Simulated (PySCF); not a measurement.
PySCF input file for C3H6BFO2, SMILES OB(C1(CC1)F)O, PBE/def2-TZVP. Coordinates come from a B3LYP-D3(BJ)/def2-SVP optimisation. The structure was generated by enumeration, and PubChem lists no compound with its InChIKey, so it may never have been made. The values are those of a single conformer.

```python
import numpy as np
from pyscf import gto, scf, dft, lo
from pyscf.data import radii
from pyscf.prop.polarizability import rks as pol

mol = gto.M(
    atom='''
    O     1.41987047   -1.41549708    0.00000000
    B     0.12254715   -1.00884717    0.00000000
    O    -0.89324299   -1.91461243   -0.00000000
    C    -0.19504652    0.52640735    0.00000000
    F    -1.56952684    0.76821852   -0.00000000
    C     0.63041854    1.53693463    0.75201198
    C     0.63041855    1.53693464   -0.75201197
    H     1.50033581   -2.37857582    0.00000000
    H    -1.74978341   -1.46341828   -0.00000001
    H     0.06488789    2.32831240    1.25127273
    H     1.51245721    1.17742746    1.28845452
    H     0.06488789    2.32831240   -1.25127272
    H     1.51245722    1.17742747   -1.28845452
    ''',
    basis='def2-TZVP',
    charge=0,
    spin=0,
    symmetry=True,
    max_memory=1600,
    verbose=4,
)
mf = dft.RKS(mol, xc='pbe').density_fit(auxbasis='def2-universal-jkfit')
mf.grids.level = 3
mf.conv_tol = 1e-10
mf.max_cycle = 100
mf.kernel()
mf.analyze()

dm = mf.make_rdm1()
dma, dmb = (dm[0], dm[1]) if dm.ndim == 3 else (dm / 2, dm / 2)
S, Zs, sl = mol.intor('int1e_ovlp'), mol.atom_charges(), mol.aoslice_by_atom()[:, 2:]
def atom_sum(d, blocks=sl):
    return np.array([d[p0:p1].sum() for p0, p1 in blocks])
pop = {'Mulliken': (atom_sum(np.diag(dma @ S)), atom_sum(np.diag(dmb @ S)))}
for name, c in (('lowdin', lo.orth_ao(mol, 'lowdin', pre_orth_ao=None)), ('meta_lowdin', lo.orth_ao(mol, 'meta_lowdin'))):
    c = S @ c
    pop[name] = (atom_sum(np.diag(c.T @ dma @ c)), atom_sum(np.diag(c.T @ dmb @ c)))
orbo = mf.mo_coeff[:, mf.mo_occ > 0]
c = S @ lo.vec_lowdin(lo.iao.iao(mol, orbo), S)
ref = lo.iao.reference_mol(mol).aoslice_by_atom()[:, 2:]
pop['IAO'] = (atom_sum(np.diag(c.T @ dma @ c), ref), atom_sum(np.diag(c.T @ dmb @ c), ref))
for name, (a, b) in pop.items():
    print(name, 'charges', (Zs - a - b).round(4), 'spin', (a - b).round(4))
PS, RS = (dma + dmb) @ S, (dma - dmb) @ S
mayer = np.array([[(PS[a:b, c:d] * PS[c:d, a:b].T + RS[a:b, c:d] * RS[c:d, a:b].T).sum() for c, d in sl] for a, b in sl])
c = S @ lo.orth_ao(mol, 'lowdin', pre_orth_ao=None)
wa, wb = c.T @ dma @ c, c.T @ dmb @ c
wiberg = np.array([[2 * (wa[a:b, e:f]**2 + wb[a:b, e:f]**2).sum() for e, f in sl] for a, b in sl])
for i in range(mol.natm):
    for j in range(i):
        if max(mayer[i, j], wiberg[i, j]) > 0.1:
            print(f'bond order {mol.atom_symbol(j)}{j + 1}-{mol.atom_symbol(i)}{i + 1}: Mayer {mayer[i, j]:.3f}, Wiberg (Lowdin) {wiberg[i, j]:.3f}')
# multipoles about the centre of nuclear charge
Zn = np.array([gto.charge(mol.atom_pure_symbol(i)) for i in range(mol.natm)])
O = Zn @ mol.atom_coords() / Zn.sum()
R = mol.atom_coords() - O
with mol.with_common_orig(O):
    r, rr = mol.intor('int1e_r'), mol.intor('int1e_rr').reshape(3, 3, mol.nao, mol.nao)
dip = (Zs @ R - np.einsum('xij,ij->x', r, dma + dmb)) * 2.541746473
q2 = np.einsum('a,ax,ay->xy', Zs, R, R) - np.einsum('xyij,ij->xy', rr, dma + dmb)
quad = (1.5 * q2 - 0.5 * np.trace(q2) * np.eye(3)) * 1.3450342
print('dipole / D', dip.round(4), 'traceless quadrupole (Buckingham) / D A', quad.round(4))
# charges fitted to the electrostatic potential on shells of 1.4 to 2.0 van der Waals radii
rv = radii.VDW[Zn]
leb = dft.LebedevGrid.MakeAngularGrid(50)[:, :3]
pts = np.vstack([p for s in (1.4, 1.6, 1.8, 2.0) for i in range(mol.natm) for p in [mol.atom_coord(i) + s * rv[i] * leb]
                 for p in [p[(np.linalg.norm(p[:, None] - mol.atom_coords(), axis=2) >= s * rv - 1e-6).all(1)]]])
A = 1 / np.linalg.norm(pts[:, None] - mol.atom_coords(), axis=2)
V = A @ Zs - np.hstack([np.einsum('gij,ij->g', mol.intor('int1e_grids', grids=p), dma + dmb) for p in np.array_split(pts, 40)])
n = mol.natm
esp = np.linalg.solve(np.block([[A.T @ A, np.ones((n, 1))], [np.ones((1, n)), np.zeros((1, 1))]]), np.r_[A.T @ V, mol.charge])[:n]
print('ESP charges', esp.round(4))
p = pol.Polarizability(mf)
p.max_cycle_cphf = 60
try:
    alpha = p.polarizability()
except RuntimeError as err:
    print('polarisability failed:', err)
```

It prints:

```
PySCF version 2.14.0

[INPUT] verbose = 4
[INPUT] num. atoms = 13
[INPUT] num. electrons = 54
[INPUT] charge = 0
[INPUT] spin (= nelec alpha-beta = 2S) = 0
[INPUT] symmetry True subgroup None
[INPUT] Mole.unit = angstrom
[INPUT] Symbol           X                Y                Z      unit          X                Y                Z       unit  Magmom
[INPUT]  1 O      1.419870470000  -1.415497080000   0.000000000000 AA    2.683166320657  -2.674901811322   0.000000000000 Bohr   0.0
[INPUT]  2 B      0.122547150000  -1.008847170000   0.000000000000 AA    0.231580550846  -1.906444852843   0.000000000000 Bohr   0.0
[INPUT]  3 O     -0.893242990000  -1.914612430000   0.000000000000 AA   -1.687984613788  -3.618093127388   0.000000000000 Bohr   0.0
[INPUT]  4 C     -0.195046520000   0.526407350000   0.000000000000 AA   -0.368584504350   0.994765721458   0.000000000000 Bohr   0.0
[INPUT]  5 F     -1.569526840000   0.768218520000   0.000000000000 AA   -2.965975872754   1.451722606619   0.000000000000 Bohr   0.0
[INPUT]  6 C      0.630418540000   1.536934630000   0.752011980000 AA    1.191318384448   2.904385522060   1.421096684592 Bohr   0.0
[INPUT]  7 C      0.630418550000   1.536934640000  -0.752011970000 AA    1.191318403345   2.904385540957  -1.421096665695 Bohr   0.0
[INPUT]  8 H      1.500335810000  -2.378575820000   0.000000000000 AA    2.835223775777  -4.494856866313   0.000000000000 Bohr   0.0
[INPUT]  9 H     -1.749783410000  -1.463418280000  -0.000000010000 AA   -3.306611422208  -2.765459754882  -0.000000018897 Bohr   0.0
[INPUT] 10 H      0.064887890000   2.328312400000   1.251272730000 AA    0.122620340901   4.399872768429   2.364562766837 Bohr   0.0
[INPUT] 11 H      1.512457210000   1.177427460000   1.288454520000 AA    2.858129902024   2.225015430942   2.434826166758 Bohr   0.0
[INPUT] 12 H      0.064887890000   2.328312400000  -1.251272720000 AA    0.122620340901   4.399872768429  -2.364562747940 Bohr   0.0
[...]
pop of  0 O 3py           0.00456
pop of  0 O 3pz           0.00227
pop of  0 O 4px           0.00035
pop of  0 O 4py           0.00036
pop of  0 O 4pz           0.00015
pop of  0 O 3dxy          0.00139
pop of  0 O 3dyz          0.00061
pop of  0 O 3dz^2         0.00302
pop of  0 O 3dxz          0.00145
pop of  0 O 3dx2-y2       0.00397
pop of  0 O 4dxy          0.00013
pop of  0 O 4dyz          0.00005
pop of  0 O 4dz^2         0.00036
pop of  0 O 4dxz          0.00008
pop of  0 O 4dx2-y2       0.00018
pop of  0 O 4f-3          0.00049
pop of  0 O 4f-2          0.00004
pop of  0 O 4f-1          0.00026
pop of  0 O 4f+0          0.00014
pop of  0 O 4f+1          0.00019
pop of  0 O 4f+2          0.00000
pop of  0 O 4f+3          0.00014
pop of  1 B 1s            1.99954
pop of  1 B 2s            0.67612
pop of  1 B 3s            0.00629
pop of  1 B 4s            0.00053
pop of  1 B 5s            0.00123
pop of  1 B 2px           0.61074
pop of  1 B 2py           0.74942
pop of  1 B 2pz           0.51323
pop of  1 B 3px           0.01426
pop of  1 B 3py           0.01362
pop of  1 B 3pz           0.00309
pop of  1 B 4px           0.00314
pop of  1 B 4py           0.00148
pop of  1 B 4pz           0.00057
pop of  1 B 3dxy          0.00204
pop of  1 B 3dyz          0.00158
pop of  1 B 3dz^2         0.00114
pop of  1 B 3dxz          0.00536
pop of  1 B 3dx2-y2       0.00316
pop of  1 B 4dxy          0.00116
pop of  1 B 4dyz          0.00026
pop of  1 B 4dz^2         0.00015
pop of  1 B 4dxz          0.00017
pop of  1 B 4dx2-y2       0.00095
pop of  1 B 4f-3          0.00054
pop of  1 B 4f-2          0.00015
pop of  1 B 4f-1          0.00076
pop of  1 B 4f+0          0.00063
pop of  1 B 4f+1          0.00108
pop of  1 B 4f+2          0.00012
pop of  1 B 4f+3          0.00034
pop of  2 O 1s            1.99993
pop of  2 O 2s            1.57318
pop of  2 O 3s            0.00347
pop of  2 O 4s            0.00110
pop of  2 O 5s            0.00004
pop of  2 O 2px           1.39672
pop of  2 O 2py           1.74200
pop of  2 O 2pz           1.75936
pop of  2 O 3px           0.00531
pop of  2 O 3py           0.00361
pop of  2 O 3pz           0.00236
pop of  2 O 4px           0.00015
pop of  2 O 4py           0.00047
pop of  2 O 4pz           0.00015
pop of  2 O 3dxy          0.00430
pop of  2 O 3dyz          0.00210
pop of  2 O 3dz^2         0.00312
pop of  2 O 3dxz          0.00004
pop of  2 O 3dx2-y2       0.00127
pop of  2 O 4dxy          0.00025
pop of  2 O 4dyz          0.00013
pop of  2 O 4dz^2         0.00038
pop of  2 O 4dxz          0.00000
pop of  2 O 4dx2-y2       0.00010
pop of  2 O 4f-3          0.00051
pop of  2 O 4f-2          0.00001
pop of  2 O 4f-1          0.00020
pop of  2 O 4f+0          0.00013
pop of  2 O 4f+1          0.00025
pop of  2 O 4f+2          0.00002
pop of  2 O 4f+3          0.00009
pop of  3 C 1s            1.99986
pop of  3 C 2s            0.94466
pop of  3 C 3s            0.00398
pop of  3 C 4s            0.00048
pop of  3 C 5s            0.00009
pop of  3 C 2px           0.66120
pop of  3 C 2py           1.07758
pop of  3 C 2pz           1.11845
pop of  3 C 3px           0.00700
pop of  3 C 3py           0.00362
pop of  3 C 3pz           0.00268
pop of  3 C 4px           0.00058
pop of  3 C 4py           0.00045
pop of  3 C 4pz           0.00012
pop of  3 C 3dxy          0.00405
pop of  3 C 3dyz          0.00042
pop of  3 C 3dz^2         0.00167
pop of  3 C 3dxz          0.00322
pop of  3 C 3dx2-y2       0.00126
pop of  3 C 4dxy          0.00033
pop of  3 C 4dyz          0.00033
pop of  3 C 4dz^2         0.00018
pop of  3 C 4dxz          0.00008
pop of  3 C 4dx2-y2       0.00074
pop of  3 C 4f-3          0.00056
pop of  3 C 4f-2          0.00004
pop of  3 C 4f-1          0.00040
pop of  3 C 4f+0          0.00030
pop of  3 C 4f+1          0.00033
pop of  3 C 4f+2          0.00013
pop of  3 C 4f+3          0.00086
pop of  4 F 1s            1.99995
pop of  4 F 2s            1.85314
pop of  4 F 3s            0.00393
pop of  4 F 4s            0.00044
pop of  4 F 5s            0.00002
pop of  4 F 2px           1.53873
pop of  4 F 2py           1.94134
pop of  4 F 2pz           1.95858
pop of  4 F 3px           0.00114
pop of  4 F 3py           0.00400
pop of  4 F 3pz           0.00263
pop of  4 F 4px           0.00007
pop of  4 F 4py           0.00010
pop of  4 F 4pz           0.00009
pop of  4 F 3dxy          0.00109
pop of  4 F 3dyz          0.00008
pop of  4 F 3dz^2         0.00086
pop of  4 F 3dxz          0.00096
pop of  4 F 3dx2-y2       0.00210
pop of  4 F 4dxy          0.00011
pop of  4 F 4dyz          0.00001
pop of  4 F 4dz^2         0.00011
pop of  4 F 4dxz          0.00007
pop of  4 F 4dx2-y2       0.00021
pop of  4 F 4f-3          0.00005
pop of  4 F 4f-2          0.00000
pop of  4 F 4f-1          0.00001
pop of  4 F 4f+0          0.00002
pop of  4 F 4f+1          0.00006
pop of  4 F 4f+2          0.00003
pop of  4 F 4f+3          0.00008
pop of  5 C 1s            1.99985
pop of  5 C 2s            1.00069
pop of  5 C 3s            0.00265
pop of  5 C 4s            0.00111
pop of  5 C 5s            0.00010
pop of  5 C 2px           1.12185
pop of  5 C 2py           1.09381
pop of  5 C 2pz           1.00248
pop of  5 C 3px           0.00290
pop of  5 C 3py           0.00310
pop of  5 C 3pz           0.00411
pop of  5 C 4px           0.00047
pop of  5 C 4py           0.00066
pop of  5 C 4pz           0.00034
pop of  5 C 3dxy          0.00183
pop of  5 C 3dyz          0.00153
pop of  5 C 3dz^2         0.00220
pop of  5 C 3dxz          0.00106
pop of  5 C 3dx2-y2       0.00038
pop of  5 C 4dxy          0.00023
pop of  5 C 4dyz          0.00022
pop of  5 C 4dz^2         0.00022
pop of  5 C 4dxz          0.00031
pop of  5 C 4dx2-y2       0.00029
pop of  5 C 4f-3          0.00012
pop of  5 C 4f-2          0.00077
pop of  5 C 4f-1          0.00022
pop of  5 C 4f+0          0.00042
pop of  5 C 4f+1          0.00019
pop of  5 C 4f+2          0.00034
pop of  5 C 4f+3          0.00032
pop of  6 C 1s            1.99985
pop of  6 C 2s            1.00069
pop of  6 C 3s            0.00265
pop of  6 C 4s            0.00111
pop of  6 C 5s            0.00010
pop of  6 C 2px           1.12185
pop of  6 C 2py           1.09381
pop of  6 C 2pz           1.00248
pop of  6 C 3px           0.00290
pop of  6 C 3py           0.00310
pop of  6 C 3pz           0.00411
pop of  6 C 4px           0.00047
pop of  6 C 4py           0.00066
pop of  6 C 4pz           0.00034
pop of  6 C 3dxy          0.00183
pop of  6 C 3dyz          0.00153
pop of  6 C 3dz^2         0.00220
pop of  6 C 3dxz          0.00106
pop of  6 C 3dx2-y2       0.00038
pop of  6 C 4dxy          0.00023
pop of  6 C 4dyz          0.00022
pop of  6 C 4dz^2         0.00022
pop of  6 C 4dxz          0.00031
pop of  6 C 4dx2-y2       0.00029
pop of  6 C 4f-3          0.00012
pop of  6 C 4f-2          0.00077
pop of  6 C 4f-1          0.00022
pop of  6 C 4f+0          0.00042
pop of  6 C 4f+1          0.00019
pop of  6 C 4f+2          0.00034
pop of  6 C 4f+3          0.00032
pop of  7 H 1s            0.63154
pop of  7 H 2s            0.00769
pop of  7 H 3s            0.00631
pop of  7 H 2px           0.00099
pop of  7 H 2py           0.00077
pop of  7 H 2pz           0.00150
pop of  8 H 1s            0.62327
pop of  8 H 2s            0.00790
pop of  8 H 3s            0.00641
pop of  8 H 2px           0.00069
pop of  8 H 2py           0.00111
pop of  8 H 2pz           0.00155
pop of  9 H 1s            0.85606
pop of  9 H 2s            0.00489
pop of  9 H 3s            0.00276
pop of  9 H 2px           0.00027
pop of  9 H 2py           0.00041
pop of  9 H 2pz           0.00030
pop of  10 H 1s           0.85818
pop of  10 H 2s           0.00452
pop of  10 H 3s           0.00274
pop of  10 H 2px          0.00045
pop of  10 H 2py          0.00025
pop of  10 H 2pz          0.00028
pop of  11 H 1s           0.85606
pop of  11 H 2s           0.00489
pop of  11 H 3s           0.00276
pop of  11 H 2px          0.00027
pop of  11 H 2py          0.00041
pop of  11 H 2pz          0.00030
pop of  12 H 1s           0.85818
pop of  12 H 2s           0.00452
pop of  12 H 3s           0.00274
pop of  12 H 2px          0.00045
pop of  12 H 2py          0.00025
pop of  12 H 2pz          0.00028
 [note: PySCF takes these on meta-Lowdin orbitals]
 ** Mulliken atomic charges  **
charge of    0O =     -0.49926
charge of    1B =      0.38714
charge of    2O =     -0.50077
charge of    3C =      0.16435
charge of    4F =     -0.31001
charge of    5C =     -0.24476
charge of    6C =     -0.24476
charge of    7H =      0.35120
charge of    8H =      0.35908
charge of    9H =      0.13532
charge of   10H =      0.13358
charge of   11H =      0.13532
charge of   12H =      0.13358
Dipole moment(X, Y, Z, Debye):  0.44191, -0.17078, -0.00000
Mulliken charges [-0.3947  0.178  -0.3771  0.1721 -0.227  -0.2436 -0.2436  0.3189  0.3245
  0.1238  0.1225  0.1238  0.1225] spin [0. 0. 0. 0. 0. 0. 0. 0. 0. 0. 0. 0. 0.]
lowdin charges [ 0.2188 -0.9247  0.2121 -0.2679  0.1391 -0.1885 -0.1885  0.2127  0.2159
  0.1423  0.1432  0.1423  0.1432] spin [0. 0. 0. 0. 0. 0. 0. 0. 0. 0. 0. 0. 0.]
meta_lowdin charges [-0.4993  0.3871 -0.5008  0.1644 -0.31   -0.2448 -0.2448  0.3512  0.3591
  0.1353  0.1336  0.1353  0.1336] spin [0. 0. 0. 0. 0. 0. 0. 0. 0. 0. 0. 0. 0.]
IAO charges [-0.5351  0.4595 -0.5391  0.1271 -0.3129 -0.3007 -0.3007  0.3695  0.3767
  0.1653  0.1626  0.1653  0.1626] spin [0. 0. 0. 0. 0. 0. 0. 0. 0. 0. 0. 0. 0.]
bond order O1-B2: Mayer 1.360, Wiberg (Lowdin) 1.989
bond order O1-O3: Mayer 0.008, Wiberg (Lowdin) 0.108
bond order B2-O3: Mayer 1.374, Wiberg (Lowdin) 2.004
bond order O1-C4: Mayer -0.022, Wiberg (Lowdin) 0.108
bond order B2-C4: Mayer 1.031, Wiberg (Lowdin) 1.076
bond order O3-C4: Mayer -0.009, Wiberg (Lowdin) 0.118
bond order B2-F5: Mayer 0.012, Wiberg (Lowdin) 0.145
bond order C4-F5: Mayer 0.984, Wiberg (Lowdin) 1.542
bond order B2-C6: Mayer 0.040, Wiberg (Lowdin) 0.175
bond order C4-C6: Mayer 0.896, Wiberg (Lowdin) 1.174
bond order B2-C7: Mayer 0.040, Wiberg (Lowdin) 0.175
bond order C4-C7: Mayer 0.896, Wiberg (Lowdin) 1.174
bond order C6-C7: Mayer 1.027, Wiberg (Lowdin) 1.282
bond order O1-H8: Mayer 0.872, Wiberg (Lowdin) 0.938
bond order B2-H8: Mayer 0.025, Wiberg (Lowdin) 0.150
bond order B2-H9: Mayer 0.026, Wiberg (Lowdin) 0.151
bond order O3-H9: Mayer 0.861, Wiberg (Lowdin) 0.924
bond order C6-H10: Mayer 0.942, Wiberg (Lowdin) 0.856
bond order C6-H11: Mayer 0.938, Wiberg (Lowdin) 0.859
bond order C7-H12: Mayer 0.942, Wiberg (Lowdin) 0.856
bond order C7-H13: Mayer 0.938, Wiberg (Lowdin) 0.859
dipole / D [ 0.4419 -0.1708 -0.    ] traceless quadrupole (Buckingham) / D A [[-1.4674 -1.5362 -0.    ]
 [-1.5362  2.2821  0.    ]
 [-0.      0.     -0.8147]]
ESP charges [-0.5814  0.4028 -0.5997  0.1679 -0.2273 -0.3332 -0.3332  0.4345  0.4107
  0.1683  0.1612  0.1683  0.1612]
Isotropic polarizability 56.5566879382
Polarizability anisotropy 12.76032445
```

Self-consistency was reached.

Cost: around 2.2 core-minutes (rough).
